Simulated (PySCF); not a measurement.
Geometry:
```
atom   x (Å)   y (Å)   z (Å)
 Ti1  -1.675  -0.044  -1.604
  N2  -1.437   0.143   0.688
  C3  -1.284   1.341   1.259
  C4  -1.216   1.501   2.639
  C5  -1.317   0.373   3.450
  C6  -1.482  -0.871   2.848
  C7  -1.536  -0.942   1.461
  H8  -1.222   2.184   0.567
  H9  -1.091   2.498   3.065
 H10  -1.272   0.464   4.538
 H11  -1.571  -1.783   3.442
 H12  -1.664  -1.886   0.926
 F13  -1.521  -0.200  -3.336
 N14   0.632  -0.163  -1.456
 C15   1.238  -1.345  -1.308
 C16   2.623  -1.470  -1.288
 C17   3.402  -0.326  -1.430
 C18   2.765   0.902  -1.589
 C19   1.375   0.939  -1.596
 H20   0.569  -2.202  -1.209
 H21   3.076  -2.456  -1.165
 H22   4.493  -0.390  -1.421
 H23   3.333   1.827  -1.708
 H24   0.814   1.869  -1.718
 F25  -3.398   0.066  -1.350
 F26  -1.293   1.724  -1.500
 F27  -1.496  -1.798  -1.185
```

Geometry: PBE0-D3(BJ)/def2-SVP; GIAO shifts from PySCF 2.14.0 with density-fitted response routines, gas phase, non-relativistic, averaged over equivalent atoms.

At PBE/pcSseg-1 (pcSseg-2 on Ti) (395 basis functions, 3.8 min wall time (8 min CPU) on 2 threads of an Intel Xeon Platinum 8259CL, shared host):
```
         atoms  δ (ppm)
           Ti1   -965.4
        N2/N14    319.2
 C3/C7/C15/C19    152.7
        C5/C17    140.3
 C4/C6/C16/C18    127.8
H8/H12/H20/H24     9.47
       H10/H22     7.56
H9/H11/H21/H23     7.23
       F13/F25    306.1
       F26/F27    186.7
```

δ = σ(ref) − σ, references computed at the same level: TiCl4 for 49Ti (σref -987.14); 15N (σref 265.06) against NH3; 13C (σref 180.03) and 1H (σref 31.20) vs TMS; 19F (σref 144.73) vs CFCl3.

**Question.** Estimate the result of repeating the calculation with B3LYP/pcSseg-1 (pcSseg-2 on Ti).

**Answer.** 
```csv
atoms,δ at B3LYP/pcSseg-1 (pcSseg-2 on Ti),change
Ti1,-1097.7,-132.3
N2/N14,324.4,+5.2
C3/C7/C15/C19,156.4,+3.7
C5/C17,144.5,+4.2
C4/C6/C16/C18,129.5,+1.7
H8/H12/H20/H24,9.48,+0.01
H10/H22,7.61,+0.05
H9/H11/H21/H23,7.20,-0.03
F13/F25,318.4,+12.3
F26/F27,189.9,+3.2
```

Scale: 49Ti (σref -1001.30) against TiCl4; 15N (σref 263.54) vs NH3; 13C (σref 179.24) and 1H (σref 31.38) against TMS; CFCl3 for 19F (σref 171.94) (reference shieldings calculated alike).

The largest change is at Ti1 (Ti bonded to 4 F, 2 N). Cost: 395 basis functions. The order of the carbon signals is the same at both levels.

Unscaled 19F shifts against computed CFCl3 carry errors that often reach 10 to 50 ppm. Experimental scales use liquid or dissolved standards, which lie at an offset from isolated NH3 (liquid NH3: subtract about 20 ppm). Unscaled 15N shifts of sp2 nitrogen come out 20 to 40 ppm too high even then.
